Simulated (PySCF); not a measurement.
## Magnetic susceptibility: `InChI=1S/C5H11FGeO/c1-8-5(6)4-2-3-7-4/h4-5H,2-3,7H2,1H3/t4-,5+/m0/s1`

Geometry (Å), atoms numbered from 1 in this order:
```xyz
19

C     2.4574    0.8669    0.1905
O     1.1323    0.3821    0.2737
C     0.8962   -0.8065   -0.3674
F     1.5932   -1.8181    0.2902
C    -0.5770   -1.1006   -0.2816
C    -1.4188   -0.1127   -1.1082
C    -1.7780    0.9689   -0.0705
Ge   -1.2842   -0.2785    1.4000
H     2.4771    1.8006    0.7475
H     2.7357    1.0491   -0.8534
H     3.1606    0.1574    0.6342
H     1.2989   -0.8136   -1.3987
H    -0.7393   -2.1455   -0.5417
H    -0.8912    0.2750   -1.9818
H    -2.3210   -0.6153   -1.4572
H    -1.1097    1.8234   -0.1347
H    -2.8013    1.3277   -0.1507
H    -0.3836    0.0971    2.5432
H    -2.4572   -1.0480    1.9769
```

Computed with PySCF 2.14.0, GIAO PBE0/3-21G magnetisability, rotational g tensor and spin-rotation constants, non-relativistic, gas phase. Geometry: GFN2-xTB.

The calculation is non-relativistic, which matters for the atoms heavier than Zn.

Problem. How diamagnetic is it, and how anisotropic?

Solution. Isotropic -1549 × 10⁻³⁰ J/T², or -93.3 × 10⁻⁶ cm³/mol; principal values -1656, -1564, -1426 × 10⁻³⁰ J/T², anisotropy 200 × 10⁻³⁰ J/T² (root of half the summed squared differences of the principal values). The susceptibility is in cgs units.

Problem. Split it along the inertial axes a, b, c into diamagnetic and paramagnetic parts about the centre of mass, with the quadrupole moment.

Solution. 
```csv
axis,χ (10⁻⁶ cm³/mol),diamagnetic (10⁻⁶ cm³/mol),paramagnetic (10⁻⁶ cm³/mol),summed x² of all electrons (Å²),quadrupole Θ (D Å)
a,-91.6,-684.9,593.4,221.1,+3.24
b,-94.8,-1265.0,1170.1,84.3,-4.16
c,-93.4,-1295.6,1202.2,77.1,+0.92
```
Anisotropies 2χaa − χbb − χcc = +5.1 and 2χbb − χaa − χcc = -4.8 × 10⁻⁶ cm³/mol. Θ is traceless in Buckingham's convention.

Problem. And the rotational g tensor?

Solution. 
| axis | rotational constant (GHz) | g | nuclear part | electronic part |
| --- | --- | --- | --- | --- |
| a | 2.1581 | -0.0150 | 0.5866 | -0.6016 |
| b | 1.0086 | -0.0034 | 0.5511 | -0.5545 |
| c | 0.9797 | -0.0053 | 0.5480 | -0.5533 |

Asymmetric top; isotopes 12C, 19F, 74Ge, 1H, 16O; no vibrational averaging.

Timing: the PySCF run behind this (19 atoms in its input) took 31 s of wall time on one thread of Arm Neoverse N1, with a peak memory of 0.73 GiB. The host was shared with other jobs, which can slow a run.
